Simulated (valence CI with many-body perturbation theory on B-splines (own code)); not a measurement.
## Ds76+ in brief

Computed by relativistic CI+MBPT: six valence electrons over a frozen Dirac-Fock core [Ar] 3d10, radial functions for each j: 9 s, 9 p, 8 d, 6 f, 3 g, 1 h, with the one-electron correlation potential Σ1 (screened to all orders), the two-electron term Σ2, the three-electron term Σ3, Breit, model QED; selected single and double excitations, second order for the rest, scaled by the run's own slope (own B-spline code, finite nucleus).

No measured spectrum was set against this ion. As an estimate, large intervals hold to a few tenths of a per cent, small ones and those within an open d or f shell to about a per cent. Among the levels kept, up to 900 cm⁻¹ of a level comes from second order outside the variational space, and about a tenth of that is noise between levels of different J, which matters for small intervals.

Levels are named by their leading jj configuration (3d3/2^4 stands for four electrons in 3d with j = 3/2), which in mixed levels can hold well under half, so a name can repeat and another be missing.

Rates and lifetimes use the calculated energies. Strong lines usually hold to 10 to 20 %, long lifetimes can be off by a factor of two.

(1) What is the ground level?

(2) How well does LS coupling describe the low levels?

(3) What are the static dipole polarisabilities of the lowest levels?

(4) Name the longest-lived excited levels whose lifetime is computed, and their main decay.

(5) What is the ionisation energy?

(6) Where does the other parity begin?

(7) Among levels below 1166.0 eV, which E1 lines absorb most strongly from the ground level?

Results:

(1) (4s^2 4p1/2^2 4p3/2^2) J=2, composition 67 % 4s²4p⁴ ³P + 33 % 4s²4p⁴ ¹D, g = 1.323.

(2) Among the lowest 20 levels the leading LS term, summed over configurations, holds 42 % on average. For single configurations the figures are 41 % in LS and 95 % in jj coupling. Terms mix most in the J = 2 level at 756.4 eV, where the leading one holds 22 %.

(3) (4s^2 4p1/2^2 4p3/2^2) J=2 0.00448; (4s^2 4p1/2^2 4p3/2^2) J=0 0.00447 bohr³, of which the core gives 0.000295.

(4) (4s^2 4p1/2^2 4p3/2 4d3/2) J=0 at 296.0 eV lives 10.7 s, mostly by E2 to (4s^2 4p1/2^2 4p3/2 4d3/2) J=2; (4s^2 4p1/2^2 4p3/2^2) J=0 at 15.6 eV lives 81.2 ms, mostly by E2 to (4s^2 4p1/2^2 4p3/2^2) J=2; (4s^2 4p1/2^2 4p3/2 4d5/2) J=4 at 447.0 eV lives 51.4 ns, mostly by M1 to (4s^2 4p1/2^2 4p3/2 4d3/2) J=3.

(5) 6188.6 eV; NIST lists 6190 ± 110 eV (theoretical).

(6) At (4s^2 4p1/2^2 4p3/2 4d3/2) J=2, 290.6 eV.

(7) to (4s^2 4p1/2 4p3/2^2 4d3/2) J=3 at 1.067 nm, f = 0.824; to (4s^2 4p1/2 4p3/2^2 4d3/2) J=2 at 1.064 nm, f = 0.724; to (4s^2 4p1/2^2 4p3/2 4d5/2) J=3 at 2.622 nm, f = 0.502.

Cost: the run behind this took 19 min of wall time on one thread of Intel Xeon at 2.3 GHz. The host was shared with other jobs, which can slow a run.
